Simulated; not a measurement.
The numbers below are computed, except where a source is named.
Sg4+, configuration [Hg] 5f14 6p5 6d2 7d1 (not the ground configuration). Level of theory: Dirac Kohn-Sham, revPBE, spin-unpolarised, spherical densities, finite nucleus; open shells fill j = l - 1/2 first; Fermi nuclear charge, rms radius 5.97 fm (estimated from 0.836 A^(1/3) + 0.57 fm) (a radial shooting solver on a logarithmic mesh with Libxc functionals).

Normalised radial functions P(r) = r R(r) (large component), r in bohr:

```
   r/bohr * 5f5/2, o 5f7/2 (the largest magnitude, 1.16, reaches the edge; | marks zero, & curves that meet)
0.0006514                             &
0.0009043                             &
 0.001245                             &
 0.001715                             &
 0.002381                             &
 0.003279                             &
 0.004515                             &
 0.006268                             &
 0.008632                             &
  0.01189                             &
  0.01637                             &
  0.02272                             &
  0.03129                             &
   0.0431                             |&
  0.05983                             |  &
  0.08239                             |     &
   0.1135                             |         &
   0.1575                             |             o*
   0.2169                             |             &
   0.2987                             |    &
   0.4146                 *o          |
    0.571    *o                       |
   0.7864  &                          |
    1.092         o*                  |
    1.503                   &         |
     2.07                         o*  |
    2.874                            &|
    3.958                             &
     5.45                             &
    7.566                             &
    10.42                             &
```

5f5/2: eigenvalue -79.967 eV, 1 radial node at r = 0.329 bohr, <r> = 0.843 bohr, 90 % of the charge inside 1.30 bohr. 5f7/2: eigenvalue -76.215 eV, 1 radial node at r = 0.335 bohr, <r> = 0.865 bohr, 90 % of the charge inside 1.33 bohr.

Time and hardware: the calculation behind this took 0.33 s on one thread (processor not recorded).
